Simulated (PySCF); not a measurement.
Excitations are Tamm–Dancoff values on a coarser integration grid. The basis has no diffuse functions, so Rydberg states are missing or too high.

CH₄N₂, SMILES `N[C]N` (charge 0, multiplicity 1)

Level of theory: PBE0-D4/def2-TZVP // PBE0-D4/def2-SVP (PySCF).

```yaml
HOMO: -5.82 eV
dipole_moment: 2.89 D
LUMO: 0.94 eV
HOMO–LUMO gap: 6.76 eV
S1 excitation (TDA): 5.61 eV
S1 oscillator strength: 0.038
brightest of the four lowest singlets (TDA): 6.87 eV
T1 excitation (TDA): 3.66 eV
S1–T1 gap (TDA): 1.94 eV
total_energy: -149.8575 Ha
cost: about 40 core-seconds (a rough figure)
```

Bonds (Å): N1–C2 1.332, N1–H4 1.009, N1–H5 1.026, C2–N3 1.332, N3–H6 1.026, N3–H7 1.009. Angles (°): C2–N1–H4 119.4, C2–N1–H5 124.9, H4–N1–H5 115.7, N1–C2–N3 113.1, C2–N3–H6 124.9, C2–N3–H7 119.4, H6–N3–H7 115.7.
Charge 0, spin multiplicity 1.
